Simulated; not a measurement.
The astatine ion At+, configuration [Hg] 6p3 7s1 (not the ground configuration).

All-electron calculation, scalar-relativistic Kohn-Sham, LDA (Slater exchange, VWN5 correlation), spin-polarised, spherical densities, point nucleus; open shells are filled with parallel spins first (spin-orbit coupling, left out, can overturn this in heavy ions). Program: a radial shooting solver on a logarithmic mesh with Libxc functionals.

Energy parts (hartree):
| part | energy |
|---|---|
| total | -22855.3066 |
| kinetic | 26122.3170 |
| electron-nucleus | -57256.8704 |
| Hartree | 8678.1109 |
| exchange-correlation | -398.8641 |

Orbitals (lengths in bohr, moments of r in powers of bohr):
1s up: occ. 1; eigenvalue (hartree) -3523.674; <1/r> 107.3; <r^4> 2.952e-07
1s down: occ. 1; eigenvalue (hartree) -3523.671; <1/r> 107.3; <r^4> 2.952e-07
2s up: occ. 1; eigenvalue (hartree) -639.2405; <1/r> 25.23; <r^4> 0.00004197
2s down: occ. 1; eigenvalue (hartree) -639.2391; <1/r> 25.23; <r^4> 0.00004197
2p up: occ. 3; eigenvalue (hartree) -543.7774; <1/r> 21.85; <r^4> 0.00003572
2p down: occ. 3; eigenvalue (hartree) -543.7754; <1/r> 21.85; <r^4> 0.00003572
3s up: occ. 1; eigenvalue (hartree) -156.3144; <1/r> 9.338; <r^4> 0.001497
3s down: occ. 1; eigenvalue (hartree) -156.3127; <1/r> 9.338; <r^4> 0.001497
3p up: occ. 3; eigenvalue (hartree) -129.2444; <1/r> 8.369; <r^4> 0.001701
3p down: occ. 3; eigenvalue (hartree) -129.2425; <1/r> 8.369; <r^4> 0.001701
3d up: occ. 5; eigenvalue (hartree) -102.9029; <1/r> 7.832; <r^4> 0.001305
3d down: occ. 5; eigenvalue (hartree) -102.9012; <1/r> 7.832; <r^4> 0.001305
4s up: occ. 1; eigenvalue (hartree) -37.15097; <1/r> 4.042; <r^4> 0.03191
4s down: occ. 1; eigenvalue (hartree) -37.14825; <1/r> 4.042; <r^4> 0.03191
4p up: occ. 3; eigenvalue (hartree) -28.28686; <1/r> 3.611; <r^4> 0.04325
4p down: occ. 3; eigenvalue (hartree) -28.28392; <1/r> 3.611; <r^4> 0.04324
4d up: occ. 5; eigenvalue (hartree) -18.42960; <1/r> 3.254; <r^4> 0.05672
4d down: occ. 5; eigenvalue (hartree) -18.42637; <1/r> 3.255; <r^4> 0.05670
4f up: occ. 7; eigenvalue (hartree) -7.63756; <1/r> 2.883; <r^4> 0.08092
4f down: occ. 7; eigenvalue (hartree) -7.63406; <1/r> 2.883; <r^4> 0.08085
5s up: occ. 1; eigenvalue (hartree) -7.33937; <1/r> 1.747; <r^4> 0.6874
5s down: occ. 1; eigenvalue (hartree) -7.33202; <1/r> 1.747; <r^4> 0.6859
5p up: occ. 3; eigenvalue (hartree) -4.77325; <1/r> 1.501; <r^4> 1.190
5p down: occ. 3; eigenvalue (hartree) -4.76465; <1/r> 1.503; <r^4> 1.180
5d up: occ. 5; eigenvalue (hartree) -1.93808; <1/r> 1.170; <r^4> 3.368
5d down: occ. 5; eigenvalue (hartree) -1.92008; <1/r> 1.178; <r^4> 3.238
6s up: occ. 1; eigenvalue (hartree) -1.18425; <1/r> 0.6807; <r^4> 23.72
6s down: occ. 1; eigenvalue (hartree) -1.11876; <1/r> 0.6893; <r^4> 23.14
6p up: occ. 3; eigenvalue (hartree) -0.67141; <1/r> 0.5317; <r^4> 62.87
6p down: occ. 0; eigenvalue (hartree) -0.59638; <1/r> 0.5320; <r^4> 66.07
7s up: occ. 1; eigenvalue (hartree) -0.27398; <1/r> 0.2716; <r^4> 815.5
7s down: occ. 0; eigenvalue (hartree) -0.23539; <1/r> 0.2549; <r^4> 1034

The highest occupied level is 7s up at -7.455 eV. The configuration is held as typed, so some empty levels lie below it. Spin moment in Bohr magnetons: 4. Summed over all electrons, <r^2> = 79.02 bohr^2, which gives a Langevin (diamagnetic) susceptibility term of -62.6 x 10^-6 cm^3/mol. The density falls to 0.001 e/bohr^3 at r = 4.95 bohr.

Run time: the run behind this needed 0.3 s of wall time on one thread (processor not recorded).
